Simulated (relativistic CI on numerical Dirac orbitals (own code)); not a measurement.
Method of calculation: Dirac-Coulomb-Breit CI, orbitals from a KLI potential per configuration, model QED, unscaled Slater integrals (own radial code, finite nucleus).

Configurations in the expansion (outside the closed core 1s2): 2s2, 2s.2p, 2p2, 2p.3s, 2p.3p, 2s.3s, 2s.3p, 2s.3d, 2s.4s, 2s.4p, 2s.4d, 2s.4f, 2s.5s, 2s.5p, 3s2, 2s.5d, 2s.5f, 2s.5g, 3s.3p, 3p2. Levels of other configurations are missing.

At this charge energies of transitions that change n are usually good to better than 1 %, and those within a shell (Δn = 0) to a few per cent.

Outline of the computed level scheme of Th LXXXVII. Lowest level of each configuration: 2s2 1S_0 at 0.0 eV; 2s.2p 3P°_0 at 250.9 eV; 2p2 3P_0 at 687.9 eV; 2s.3s 3S_1 at 17559.1 eV; 2s.3p 3P°_1 at 17670.3 eV; 2p.3s 3P°_0 at 17862.1 eV; 2p.3p 3D_1 at 17927.4 eV; 2s.3d 3D_1 at 18811.4 eV; 2s.4s 3S_1 at 23507.8 eV.

Some strong electric-dipole decays among the lowest 36 levels: 2s.3d 3D_2 → 2s.2p 3P°_1 (3.9e+15 s⁻¹); 2s.3d 3D_3 → 2s.2p 3P°_2 (3.8e+15 s⁻¹); 2s.3d 1D_2 → 2s.2p 1P°_1 (3.1e+15 s⁻¹); 2s.3d 3D_1 → 2s.2p 3P°_0 (2.5e+15 s⁻¹); 2p.3p 3P_0 → 2s.2p 3P°_1 (1.9e+15 s⁻¹); 2p.3p 3P_1 → 2s.2p 3P°_2 (1.5e+15 s⁻¹); 2s.3p 1P°_1 → 2s2 1S_0 (1.3e+15 s⁻¹); 2p.3p 3D_1 → 2s.2p 3P°_1 (1.3e+15 s⁻¹).

LS names give the leading component of a level, which can be under half, so a name can repeat, a term be missing and a line seem to break the LS rules.

Timing: the run behind this took 1.1 s on one thread (processor not recorded).
